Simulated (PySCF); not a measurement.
Static response to an electric field

Cu(NH3)(CF3), CH3CuF3N (singlet state).
Cartesian coordinates in Å at the PBE0-D3(BJ)/def2-SVP level; atoms count from 1:
```
atom  x, y, z in Å
Cu1    0.011   -0.020    0.040
N2     0.011   -0.048    2.004
H3    -0.766    0.490    2.392
H4     0.868    0.350    2.392
H5    -0.071   -0.995    2.378
C6     0.017    0.026   -1.893
F7    -1.065   -0.561   -2.473
F8     1.087   -0.597   -2.459
F9     0.041    1.287   -2.407
```

Level: PBE0/def2-SVPD (PySCF), static field, nuclei fixed, core orbitals frozen in the response. The polarisability tensor in these axes (au):

```
x   47.16  0.00 -0.05
y    0.00 47.18 -0.30
z   -0.05 -0.30 61.25
```

Q: What are the eigenvalues, a third of the trace, and Δα (Δα² = ½Σ(αi − αj)² over the three pairs)?

A: Principal values 47.16, 47.17 and 61.26 au; mean 51.86 au = 7.69 Å³ = 8.55 × 10⁻⁴⁰ C²·m²/J; Δα = 14.09 au (27 % of the mean).

Q: What is the dipole moment, and where does it point?

A: (-0.02, -0.19, 9.64) D, 9.64 D in size, pointing from the negative to the positive side. Measured along this direction, the outermost atoms are F7, F8 and F9 at the negative end and H5, H3 and H4 at the positive end.

Q: Sum over states: ᾱ = Σ f/ω², ω in Eh. What share falls to these 15 lowest TDDFT singlets (eV, f)? 4.37, 0.0579; 5.33, 0.0870; 5.33, 0.0832; 5.36, 0.0121; 5.36, 0.0130; 5.43, 0.0483; 5.43, 0.0503; 6.11, 0.0401; 6.29, 0.0000; 6.29, 0.0000; 6.45, 0.0028; 6.45, 0.0025; 6.49, 0.0270; 6.49, 0.0270; 6.50, 0.0003.

A: They add up to 11.64 au, 22.4 % of the 51.86 au; the largest single term is 2.26 au, from the state at 5.33 eV. Terms in order: 2.24, 2.26, 2.16, 0.31, 0.34, 1.21, 1.26, 0.80, 0.00, 0.00, 0.05, 0.04, 0.47, 0.48, 0.01 au. Higher excitations give the rest. The strengths listed sum to 0.451.

Q: What are the principal values of the traceless quadrupole moment, Θ = ½Σq(3rr − r²1), about the centre of nuclear charge?

A: -6.99, -6.97, 13.96 D·Å. The values depend on the origin, since the dipole doesn't vanish. The electronic extent ⟨r²⟩ about the same centre is 906 bohr², a root-mean-square distance of 1.88 Å for the 72 electrons.

Q: Refractivity n − 1 of an ideal gas of it at 350 K and 1 atm, from the electronic α?

A: N = p/kT = 2.0968 × 10¹⁹ cm⁻³, so n − 1 = 2π × N × 7.69 × 10⁻²⁴ cm³ = 1013 × 10⁻⁶ at long wavelengths.

Q: Molar refractivity from α?

A: Lorentz–Lorenz: R = (4π/3)N_A α = 2.5225 cm³/(mol·Å³) × 7.69 Å³ = 19.4 cm³/mol, in the limit of long wavelengths.

Geometry: PBE0-D3(BJ)/def2-SVP; no solvent, vibrations or thermal averaging.

These values come from a run that also computed excited states. Hardware: one thread of an Intel Xeon at 2.50 GHz, no GPU, shared host. Cost: 82 s of wall time (with the writing of density and orbital grids), 0.76 GiB resident at most.
